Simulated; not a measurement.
Reactions of `[SiH3]C1[SiH2]S1`.

Computed with an electronic-structure code on PBE0-D4/def2-TZVP structures; ΔE is electronic, products minus reactants. CCSD(T)/CBS adds triple-zeta CCSD(T) − MP2 to the extrapolated MP2 energy (def2 sets, frozen cores). This one scheme is used for every species. Functionals use def2-TZVPP. For Br, Se outer-core shells are correlated without core-valence functions, which leaves a few kJ/mol of doubt a bond. Scalar relativity is left out up to krypton. One conformer a species, not always the lowest.

| reaction | PBE-D4 (kJ/mol) | ωB97X-V (kJ/mol) | CCSD(T)/CBS(def2) (kJ/mol) |
| --- | --- | --- | --- |
| `[SiH3]C1[SiH2]S1` + `CO[SiH2]O[SiH3]` → `[SiH3]O[SiH2]O[SiH3]` + `CC1[SiH2]S1` | -137 | -147 | -152 |
| `[SiH3]C1[SiH2]S1` + `C=C(N)Br` → `C=C(Br)N[SiH3]` + `C1[SiH2]S1` | -33 | -40 | -39 |
| `[SiH3]C1[SiH2]S1` + `CN(C)N` → `CN(C)N[SiH3]` + `C1[SiH2]S1` | -16 | -23 | -18 |
| `[SiH3]C1[SiH2]S1` + `CC=[Se]` → `[SiH3]CC=[Se]` + `C1[SiH2]S1` | 5 | 7 | 10 |
| `[SiH3]C1[SiH2]S1` + `NB(N)O` → `NB(N)O[SiH3]` + `C1[SiH2]S1` | -73 | -86 | -83 |
| `[SiH3]C1[SiH2]S1` + NH₃ → `NC1[SiH2]S1` + SiH₄ | 61 | 70 | 79 |
| `[SiH3]C1[SiH2]S1` + `B[Si](O)(F)Cl` → `B[Si](F)(Cl)O[SiH3]` + `C1[SiH2]S1` | -78 | -93 | -91 |
| `[SiH3]C1[SiH2]S1` + `CB(C)O` → `CB(C)O[SiH3]` + `C1[SiH2]S1` | -58 | -72 | -69 |
| `[SiH3]C1[SiH2]S1` + `O[SiH3]` → `[SiH3]OC1[SiH2]S1` + SiH₄ | 91 | 95 | 106 |

Largest T1 diagnostic: 0.016, for `[SiH3]CC=[Se]`.

Wall-clock times of runs on species here (4 to 15 atoms): PBE-D4/def2-TZVPP single point (22 runs), 0.6 to 5 s each; PBE0-D4/def2-TZVP vibrational analysis (17 runs), 7.5 s to 5.7 min each. They ran on 2 to 4 threads of various AMD EPYC, Arm Neoverse and Intel Xeon processors (where recorded). Some hosts were shared, so the times are rough. The program was a development build.
